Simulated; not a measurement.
**Nudged elastic band run: F3H5Si2**

Input:

```yaml
crystal:
  periodic: [false, false, false]
  atoms:
    - { symbol: Si, position_ang: [0.205913, -0.021657, 0.095608] }
    - { symbol: Si, position_ang: [0.22524, 0.016844, 2.43904] }
    - { symbol: H, position_ang: [-1.094482, -0.40535, 3.013971] }
    - { symbol: H, position_ang: [1.264097, -0.914127, 2.97169] }
    - { symbol: H, position_ang: [0.508949, 1.406412, 2.906563] }
    - { symbol: F, position_ang: [1.771918, -0.044003, -0.337763] }
    - { symbol: F, position_ang: [-0.379043, 1.370844, -0.480265] }
    - { symbol: H, position_ang: [-0.447392, -1.16419, -0.584661] }
    - { symbol: F, position_ang: [-2.518506, -1.7e-05, 0.785607] }
    - { symbol: H, position_ang: [-2.650893, -0.128656, 1.69201] }
basis:
  gaussian: { orbitals: def2-SVP }
hamiltonian:
  xc: pbe0
  dispersion: d4
neb:
  order_check: false
  images: 7
  f_tol: 0.05
  max_iterations: 6
  final_atoms:
    - { symbol: Si, position_ang: [-0.43285827, 0.18332522, -0.71290685] }
    - { symbol: Si, position_ang: [-0.18625559, -0.20516817, 3.22268724] }
    - { symbol: H, position_ang: [-0.62693107, -0.7934749, 4.52234091] }
    - { symbol: H, position_ang: [0.8800175, -1.06388681, 2.62630914] }
    - { symbol: H, position_ang: [0.32943314, 1.17611867, 3.43866553] }
    - { symbol: F, position_ang: [0.56226587, 0.94076991, 0.28988774] }
    - { symbol: F, position_ang: [0.03318598, 0.51806407, -2.20482828] }
    - { symbol: H, position_ang: [-0.41801154, -1.26292847, -0.47506225] }
    - { symbol: F, position_ang: [-1.89667421, 0.7881709, -0.50048829] }
    - { symbol: H, position_ang: [-1.3583708, -0.16489042, 2.29519512] }
  initial_path:
    images:
      - { positions_ang: [[0.205913, -0.021657, 0.095608], [0.22524, 0.016844, 2.43904], [-1.094482, -0.40535, 3.013971], [1.264097, -0.914127, 2.97169], [0.508949, 1.406412, 2.906563], [1.771918, -0.044003, -0.337763], [-0.379043, 1.370844, -0.480265], [-0.447392, -1.16419, -0.584661], [-2.518506, -1.7e-05, 0.785607], [-2.650893, -0.128656, 1.69201]] }
      - { positions_ang: [[0.15732795, -0.01606878, 0.07243937], [0.16585814, 0.01216877, 2.47248537], [-1.15392727, -0.40569631, 3.02237454], [1.19585061, -0.92044753, 2.99592437], [0.45439027, 1.38958929, 2.94601925], [1.70789396, -0.03335395, -0.3814786], [-0.4668111, 1.35311603, -0.49324505], [-0.50395904, -1.17039578, -0.56120364], [-2.33574714, 0.00222432, 0.73477135], [-2.33507538, -0.09503605, 1.69371305]] }
      - { positions_ang: [[0.1087429, -0.01048056, 0.04927075], [0.10647629, 0.00749353, 2.50593073], [-1.21337253, -0.40604262, 3.03077808], [1.12760422, -0.92676807, 3.02015874], [0.39983155, 1.37276657, 2.98547551], [1.64386992, -0.0227049, -0.42519421], [-0.5545792, 1.33538806, -0.50622511], [-0.56052609, -1.17660156, -0.53774629], [-2.15298829, 0.00446564, 0.68393569], [-2.01925777, -0.06141611, 1.6954161]] }
      - { positions_ang: [[0.06015785, -0.00489234, 0.02610212], [0.04709443, 0.0028183, 2.5393761], [-1.2728178, -0.40638892, 3.03918162], [1.05935782, -0.9330886, 3.04439311], [0.34527282, 1.35594386, 3.02493176], [1.57984588, -0.01205585, -0.46890981], [-0.64234729, 1.3176601, -0.51920516], [-0.61709313, -1.18280734, -0.51428893], [-1.97022943, 0.00670695, 0.63310004], [-1.70344015, -0.02779616, 1.69711915]] }
      - { positions_ang: [[0.0115728, 0.00069588, 0.0029335], [-0.01228743, -0.00185693, 2.57282147], [-1.33226306, -0.40673523, 3.04758516], [0.99111143, -0.93940913, 3.06862748], [0.29071409, 1.33912115, 3.06438801], [1.51582184, -0.0014068, -0.51262542], [-0.73011539, 1.29993213, -0.53218521], [-0.67366018, -1.18901312, -0.49083158], [-1.78747058, 0.00894827, 0.58226439], [-1.38762253, 0.00582378, 1.6988222]] }
      - { positions_ang: [[-0.09953497, 0.04635322, -0.17602659], [-0.05577947, -0.05268474, 2.73528791], [-1.15593007, -0.50342015, 3.4162741], [0.96333795, -0.97052855, 2.9580479], [0.30039386, 1.29837053, 3.15795739], [1.27743285, 0.23413738, -0.31199713], [-0.53929005, 1.10446511, -0.95034598], [-0.60974802, -1.20749196, -0.48688924], [-1.81477149, 0.20375393, 0.31157622], [-1.3803096, -0.03685477, 1.84791543]] }
      - { positions_ang: [[-0.21064274, 0.09201055, -0.35498668], [-0.09927151, -0.10351255, 2.89775435], [-0.97959707, -0.60010507, 3.78496303], [0.93556447, -1.00164797, 2.84746831], [0.31007362, 1.25761991, 3.25152677], [1.03904386, 0.46968156, -0.11136884], [-0.34846471, 0.9089981, -1.36850675], [-0.54583586, -1.2259708, -0.48294691], [-1.84207239, 0.39855959, 0.04088805], [-1.37299667, -0.07953332, 1.99700866]] }
      - { positions_ang: [[-0.32175051, 0.13766789, -0.53394676], [-0.14276355, -0.15434036, 3.0602208], [-0.80326407, -0.69678998, 4.15365197], [0.90779098, -1.03276739, 2.73688872], [0.31975338, 1.21686929, 3.34509615], [0.80065486, 0.70522574, 0.08925945], [-0.15763936, 0.71353108, -1.78666751], [-0.4819237, -1.24444963, -0.47900458], [-1.8693733, 0.59336524, -0.22980012], [-1.36568374, -0.12221187, 2.14610189]] }
      - { positions_ang: [[-0.43285827, 0.18332522, -0.71290685], [-0.18625559, -0.20516817, 3.22268724], [-0.62693107, -0.7934749, 4.52234091], [0.8800175, -1.06388681, 2.62630914], [0.32943314, 1.17611867, 3.43866553], [0.56226587, 0.94076991, 0.28988774], [0.03318598, 0.51806407, -2.20482828], [-0.41801154, -1.26292847, -0.47506225], [-1.89667421, 0.7881709, -0.50048829], [-1.3583708, -0.16489042, 2.29519512]] }
```

Run as:

```bash
$ dft run input.yaml --threads 2 --pin off --max-ram 3072MiB --backend cpu --events-out ev --progress --plain --runs-dir out
```

Output, in part (warnings, iteration lines):

```
NEB end point (image 0): max|allowed force component| = 2.973e-2 eV/Å (the criterion of neb.relax_end_points is 1.000e-2)
NEB end point (image 8): max|allowed force component| = 2.961e-2 eV/Å (the criterion of neb.relax_end_points is 1.000e-2)
NEB iter   1: max|band force component| = 2.332e1 eV/Å  barrier→ = 7.2341 eV  barrier← = 8.7220 eV  Δτ_max = 0.2000 Å  (217 SCF iters)
NEB iter   2: max|band force component| = 1.054e1 eV/Å  barrier→ = 2.5091 eV  barrier← = 3.9970 eV  Δτ_max = 0.2000 Å  (213 SCF iters)
NEB iter   3: max|band force component| = 5.141e0 eV/Å  barrier→ = 1.5646 eV  barrier← = 3.0525 eV  Δτ_max = 0.2000 Å  (198 SCF iters)
NEB iter   4: max|band force component| = 2.032e0 eV/Å  barrier→ = 1.7584 eV  barrier← = 3.2463 eV  Δτ_max = 0.2000 Å  (190 SCF iters)
NEB iter   5: max|band force component| = 3.893e0 eV/Å  barrier→ = 1.6521 eV  barrier← = 3.1400 eV  Δτ_max = 0.1051 Å  (188 SCF iters)
NEB iter   6: max|band force component| = 3.210e0 eV/Å  barrier→ = 1.4410 eV  barrier← = 2.9288 eV  Δτ_max = 0.1004 Å  (188 SCF iters)
Error: NEB band did not converge after 6 iterations: max|band force component| = 3.21e0 eV/Å (threshold 5.0e-2); raise `neb.max_iterations` in a new run, which can start from the last band evaluated (`neb.initial_path`, with `crystal.atoms` and `neb.final_atoms` set to its first and last images), …
```

The run ended unconverged. The band didn't meet its force threshold, so its energies are provisional: the largest band force was still 3.21 eV/Å, and over the last iterations the top moved between 1.44 and 1.76 eV. The orbitals stay closed-shell, which can raise the energy where a bond breaks towards radicals; this wasn't checked here.

Final band (atoms are numbered from 1 in the order of the input):

```json
{"image": "0", "path coordinate (Å)": "0.00", "energy (kcal/mol)": "0.0", "Si1–Si2 (Å)": "2.34", "F9–H10 (Å)": "0.93", "Si1–F9 (Å)": "2.81"}
{"image": "1", "path coordinate (Å)": "0.65", "energy (kcal/mol)": "2.2", "Si1–Si2 (Å)": "2.37", "F9–H10 (Å)": "0.93", "Si1–F9 (Å)": "2.55"}
{"image": "2", "path coordinate (Å)": "1.29", "energy (kcal/mol)": "13.9", "Si1–Si2 (Å)": "2.49", "F9–H10 (Å)": "0.94", "Si1–F9 (Å)": "2.27"}
{"image": "3", "path coordinate (Å)": "1.94", "energy (kcal/mol)": "33.2", "Si1–Si2 (Å)": "2.77", "F9–H10 (Å)": "1.02", "Si1–F9 (Å)": "2.01"}
{"image": "4", "path coordinate (Å)": "2.59", "energy (kcal/mol)": "23.8", "Si1–Si2 (Å)": "3.07", "F9–H10 (Å)": "1.31", "Si1–F9 (Å)": "1.75"}
{"image": "5", "path coordinate (Å)": "3.49", "energy (kcal/mol)": "-18.0", "Si1–Si2 (Å)": "3.58", "F9–H10 (Å)": "1.95", "Si1–F9 (Å)": "1.58"}
{"image": "6", "path coordinate (Å)": "4.38", "energy (kcal/mol)": "-30.9", "Si1–Si2 (Å)": "4.03", "F9–H10 (Å)": "2.35", "Si1–F9 (Å)": "1.58"}
{"image": "7", "path coordinate (Å)": "5.28", "energy (kcal/mol)": "-33.8", "Si1–Si2 (Å)": "4.13", "F9–H10 (Å)": "2.74", "Si1–F9 (Å)": "1.59"}
{"image": "8", "path coordinate (Å)": "6.17", "energy (kcal/mol)": "-34.3", "Si1–Si2 (Å)": "3.96", "F9–H10 (Å)": "3.00", "Si1–F9 (Å)": "1.60"}
```

Time of the run: 97 s on 2 threads of Arm Neoverse V2, with other jobs on the host, peak memory 0.23 GiB.
